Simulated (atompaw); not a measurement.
**Which change was made? (Np, PAW (atompaw))**

atompaw 4.2.0.5 input, output lines left out:

```
Np 93
GGA-PBESOL scalarrelativistic loggrid 2001 logderivrange -3 5 201
7 7 6 5 0 0
7 0 0
7 1 0
6 2 1
5 3 4
0 0 0
c
c
c
c
c
c
v
c
c
c
c
c
v
c
c
c
v
c
v
3
3.00 2.30 2.90 1.60
y
0.05
n
y
2.15
n
y
1.15
n
y
0.5
n
custom polynom2 7 10 vanderbiltortho sinc
bessel
3.00
2.95
3.00
3.00
3.00
3.00
1.70
3.00
```

Cutoffs, loose and tight: the cutoffs (Ry, on a coarse ladder) from which the occupation-weighted sum of valence levels, in a spherical-Bessel basis at the reference potential, stays within 10 and 1 mRy of its value at 400 Ry. They see the waves, projectors and local potential, not the compensation charge or the core.

The base gives: outcome: generated; cutoff, loose: 160 Ry; cutoff, tight: over 300 Ry; bound ghosts: p.

Q: After one change the result is: outcome: generated; cutoff, loose: 30 Ry; cutoff, tight: 160 Ry; bound ghosts: none. Which change was it?
A. reference 5f5 6d0 7s2 7p0
B. local potential bessel scheme, radius 1.90 bohr
C. all radii scaled by about 1.13 (s 3.40, p 3.40, d 3.40, f 1.94 bohr); local potential bessel scheme, radius 3.30 bohr; augmentation sinc compensation charge, radius 2.62 bohr; PAW radius 3.40 bohr; waves and projectors: custom polynom2 7 10 vanderbiltortho; core correction smooth core density matched at 1.82 bohr
D. core [Xe] 4f14 5d10, valence charge 15; reference 5f4 6s2 6p6 6d1 7s1.5 7p0.5; waves now 6s (bound): rc 1.60 bohr; 7s (bound): rc 2.70 bohr; 6p (bound): rc 2.60 bohr; 7p (bound): rc 3.00 bohr; 6d (bound): rc 3.00 bohr; 6d channel at 4.85 Ry: rc 3.00 bohr; 5f (bound): rc 3.00 bohr; 5f channel at 0.15 Ry: rc 3.00 bohr; local potential bessel scheme, radius 2.60 bohr; core correction smooth core density matched at 1.75 bohr
E. augmentation sinc compensation charge, radius 2.30 bohr; PAW radius 3.00 bohr; waves and projectors: custom rrkj vanderbiltortho

A: C. The others give: core [Xe] 4f14 5d10, valence charge 15; reference 5f4 6s2 6p6 6d1 7s1.5 7p0.5; waves now 6s (bound): rc 1.60 bohr; 7s (bound): rc 2.70 bohr; 6p (bound): rc 2.60 bohr; 7p (bound): rc 3.00 bohr; 6d (bound): rc 3.00 bohr; 6d channel at 4.85 Ry: rc 3.00 bohr; 5f (bound): rc 3.00 bohr; 5f channel at 0.15 Ry: rc 3.00 bohr; local potential bessel scheme, radius 2.60 bohr; core correction smooth core density matched at 1.75 bohr → outcome: generated; cutoff, loose: 35 Ry; cutoff, tight: 70 Ry; bound ghosts: none | local potential bessel scheme, radius 1.90 bohr → outcome: generated; cutoff, loose: 160 Ry; cutoff, tight: over 300 Ry; bound ghosts: s, p | reference 5f5 6d0 7s2 7p0 → outcome: generated; cutoff, loose: 200 Ry; cutoff, tight: over 300 Ry; bound ghosts: p | augmentation sinc compensation charge, radius 2.30 bohr; PAW radius 3.00 bohr; waves and projectors: custom rrkj vanderbiltortho → outcome: generated; cutoff, loose: 45 Ry; cutoff, tight: 80 Ry; bound ghosts: p.

Time and hardware: 6 timed runs behind this needed 8.7 to 99 s of wall time each (median 9.9 s), on one thread (processor not recorded).
